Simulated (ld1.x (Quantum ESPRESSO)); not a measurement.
## LDA (PZ) TM dataset for iridium, scalar-relativistic all-electron reference.

Input for ld1.x (Quantum ESPRESSO) 7.5:

```
&input
   title='Ir', zed=77., rel=1, dft='PZ', iswitch=3,
   config='[Xe] 4f14 5d7.5 6s1.5 6p0',
   nld=3, rlderiv=1.85, eminld=-9.0, emaxld=5.0, deld=0.04
 /
 &inputp
   pseudotype=2, tm=.true., lloc=2,
   nlcc=.false.,
   file_pseudopw='Ir.UPF', file_wfcaegen='ae.wfc', file_wfcncgen='nc.wfc', file_beta='beta', file_chi='chi'
 /
3
5S  1  0   2.00   0.00  1.30  1.30  0.0
5P  2  1   6.00   0.00  1.55  1.55  0.0
5D  3  2   7.50   0.00  1.70  1.70  0.0
 &test
   configts(1)='5s2 5p6 5d7.5 6s1.5 6p0'
 /
```

Command:

```bash
ld1.x < Ir.in > Ir.out
```

Resulting log (shortened: banner, matrices, multipoles, cross overlaps and the repeated all-electron block are left out):

```
Program LD1 v.7.5
     --------------------------- All-electron run ----------------------------

     Ir
     scalar relativistic calculation

     atomic number is 77.00
     dft =PZ   lsd =0 sic =0 latt =0  beta=0.20 tr2=1.0E-14
     Exchange-correlation= PZ
                           (   1   1   0   0   0   0   0)
     mesh =1277 r(mesh) = 100.10249 a.u. xmin = -7.00 dx = 0.01250
     1 Ry =  13.60569312 eV, c = 137.03599908

     n l     nl                  e(Ry)          e(Ha)          e(eV)
     1 0     1S 1( 2.00)     -5591.4178     -2795.7089    -76075.1140
     2 0     2S 1( 2.00)      -978.1362      -489.0681    -13308.2208
     2 1     2P 1( 6.00)      -850.0025      -425.0012    -11564.8729
     3 0     3S 1( 2.00)      -228.6734      -114.3367     -3111.2602
     3 1     3P 1( 6.00)      -191.2157       -95.6078     -2601.6216
     4 0     4S 1( 2.00)       -48.6560       -24.3280      -661.9987
     4 1     4P 1( 6.00)       -36.3676       -18.1838      -494.8062
     3 2     3D 1(10.00)      -149.9340       -74.9670     -2039.9563
     5 0     5S 1( 2.00)        -7.1295        -3.5647       -97.0015
     5 1     5P 1( 6.00)        -3.9472        -1.9736       -53.7048
     4 2     4D 1(10.00)       -21.2798       -10.6399      -289.5262
     4 3     4F 1(14.00)        -4.4982        -2.2491       -61.2013
     5 2     5D 1( 7.50)        -0.4759        -0.2379        -6.4744
     6 0     6S 1( 1.50)        -0.4563        -0.2281        -6.2082
     6 1     6P 1( 0.00)        -0.0875        -0.0438        -1.1908

     final scf error:  9.0E-15 reached in  30 iterations

     Etot =  -35635.022705 Ry,  -17817.511353 Ha, -484839.183361 eV

     Ekin =   39618.028823 Ry,   19809.014411 Ha,  539030.742297 eV
     Encl =  -88459.452748 Ry,  -44229.726374 Ha,-1203552.167916 eV
     Eh   =   13878.571173 Ry,    6939.285586 Ha,  188827.580359 eV
     Exc  =    -672.169953 Ry,    -336.084976 Ha,   -9145.338100 eV

     normalization and overlap integrals

     s(1S/1S) =  1.000000  <r> =   0.0174  <r2> =    0.0004  r(max) =   0.0108
     s(2S/2S) =  1.000000  <r> =   0.0736  <r2> =    0.0064  r(max) =   0.0620
     s(2P/2P) =  1.000000  <r> =   0.0663  <r2> =    0.0054  r(max) =   0.0514
     s(3S/3S) =  1.000000  <r> =   0.1906  <r2> =    0.0415  r(max) =   0.1749
     s(3P/3P) =  1.000000  <r> =   0.1914  <r2> =    0.0425  r(max) =   0.1749
     s(4S/4S) =  1.000000  <r> =   0.4236  <r2> =    0.2025  r(max) =   0.3990
     s(4P/4P) =  1.000000  <r> =   0.4508  <r2> =    0.2311  r(max) =   0.4195
     s(3D/3D) =  1.000000  <r> =   0.1733  <r2> =    0.0352  r(max) =   0.1414
     s(5S/5S) =  1.000000  <r> =   0.9774  <r2> =    1.0728  r(max) =   0.8880
     s(5P/5P) =  1.000000  <r> =   1.1352  <r2> =    1.4606  r(max) =   1.0062
     s(4D/4D) =  1.000000  <r> =   0.4787  <r2> =    0.2651  r(max) =   0.4247
     s(4F/4F) =  1.000000  <r> =   0.5353  <r2> =    0.3513  r(max) =   0.3940
     s(5D/5D) =  1.000000  <r> =   1.7555  <r2> =    3.7412  r(max) =   1.3083
     s(6S/6S) =  1.000000  <r> =   2.9293  <r2> =    9.8441  r(max) =   2.4138
     s(6P/6P) =  1.000000  <r> =   4.6215  <r2> =   25.4283  r(max) =   3.5120

     ------------------------ End of All-electron run ------------------------

     --------------------- Generating NC pseudopotential ---------------------

      Generating local pot.: lloc=2, matching radius rcloc =   1.7000

      Wfc   5S  rcut= 1.292  Using Troullier-Martins method

      Wfc   5P  rcut= 1.539  Using Troullier-Martins method

     ------------------- End of pseudopotential generation -------------------

     Computing logarithmic derivative in   1.84497
     Computing logarithmic derivative in   1.84497
     Computing the partial wave expansion
     R is outside the sphere for l=    0 j= 0.00
     R is outside the sphere for l=    1 j= 0.00
       no projector for channel:   2

     ---------------------- Testing the pseudopotential ----------------------

     Ir
     scalar relativistic calculation

     atomic number is 77.00   valence charge is 17.00
     dft =PZ   lsd =0 sic =0 latt =0  beta=0.20 tr2=1.0E-14
     mesh =1277 r(mesh) = 100.10249 xmin = -7.00 dx = 0.01250

     n l     nl             e AE (Ry)        e PS (Ry)    De AE-PS (Ry)
     1 0     5S   1( 2.00)       -7.12948       -7.12950        0.00002
     2 1     5P   1( 6.00)       -3.94723       -3.94724        0.00001
     3 2     5D   1( 7.50)       -0.47586       -0.47586        0.00000
     2 0     6S   1( 1.50)       -0.45629       -0.41304       -0.04325  !
     3 1     6P   1( 0.00)       -0.08753       -0.08064       -0.00689  !

     eps = 7.4E-15  iter = 10

     Etot =  -35635.022705 Ry,  -17817.511353 Ha, -484839.183361 eV
     Etotps =  -209.431320 Ry,    -104.715660 Ha,   -2849.458268 eV

     Ekin =      64.581547 Ry,      32.290773 Ha,     878.676705 eV
     Encl =    -427.881007 Ry,    -213.940503 Ha,   -5821.617668 eV
     Ehrt =     173.598282 Ry,      86.799141 Ha,    2361.924954 eV
     Ecxc =     -20.191334 Ry,     -10.095667 Ha,    -274.717087 eV
     Epseu=       0.461191 Ry,       0.230596 Ha,       6.274829 eV

     ---------------------- End of pseudopotential test ----------------------
```

Generation and configuration tests took about 3 s on one core of a shared server CPU.
